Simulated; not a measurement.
Results of a calculation; reference values are marked as such.
The protactinium ion Pa42+, 49 electrons, occupied as [Kr] 4d10 4f3. Code: a radial shooting solver on a logarithmic mesh with Libxc functionals. Model: scalar-relativistic Kohn-Sham, PBE, spin-polarised, spherical densities, finite nucleus; open shells are filled with parallel spins first (spin-orbit coupling, left out, can overturn this in heavy ions); Fermi nuclear charge, rms radius 5.6995 fm.

Radial electron density D(r) = 4 pi r^2 rho(r):

r (bohr)  D(r) (e/bohr)  spin D(r)
0.001046          22.05  -0.000182
0.001188          26.03  -0.000214
0.001351          30.61  -0.000251
0.001523          35.49  -0.000289
0.001731          41.37  -0.000334
0.001967          47.96  -0.000385
0.002236          55.26  -0.000440
0.002541          63.25  -0.000498
0.002888          71.82  -0.000560
0.003283          80.85  -0.000624
0.003731          90.11  -0.000689
0.00424           99.32  -0.000753
0.004819          108.1  -0.000815
0.005477          116.1  -0.000876
0.006225          122.7  -0.000937
0.007075          127.6   -0.00100
0.008042          130.4   -0.00109
0.00914           130.8   -0.00121
0.01039           129.0   -0.00138
0.01171           125.7   -0.00163
0.01331           121.3   -0.00202
0.01513           117.3   -0.00258
0.0172            115.1   -0.00333
0.01954           116.4   -0.00425
0.02221           122.2   -0.00528
0.02525           132.6   -0.00624
0.02869           146.4   -0.00679
0.03261           161.0   -0.00637
0.03706           172.7   -0.00401
0.04212           178.3    0.00198
0.04788           175.6     0.0148
0.05441           165.9     0.0405
0.06185           153.1     0.0908
0.07029           143.5      0.187
0.07989           142.0      0.366
0.09007           148.9      0.658
0.1024            160.3       1.17
0.1164            166.8       1.99
0.1322            160.1       3.18
0.1503            138.7       4.76
0.1708            110.2       6.66
0.1942            87.42       8.64
0.2207            79.03       10.3
0.2508            83.45       11.3
0.285             89.93       11.1
0.324             87.13       9.78
0.3682            71.49       7.58
0.4185            48.46       5.11
0.4756            26.73       2.93
0.5406            11.82       1.41
0.6144            4.119      0.554
0.6927            1.209      0.188
0.7873           0.2467     0.0459
0.8948          0.03647    0.00830
1.017          0.003767    0.00106
1.156         0.0002612  0.0000920

D(r) has 4 maxima, at r = 0.00878, 0.0431, 0.117, 0.297 bohr, and minima at 0.0176, 0.0761, 0.222 bohr, inside which lie 1.85, 10.90, 29.57 electrons.

Run time: the run behind this took 0.21 s of wall time on one thread (processor not recorded).
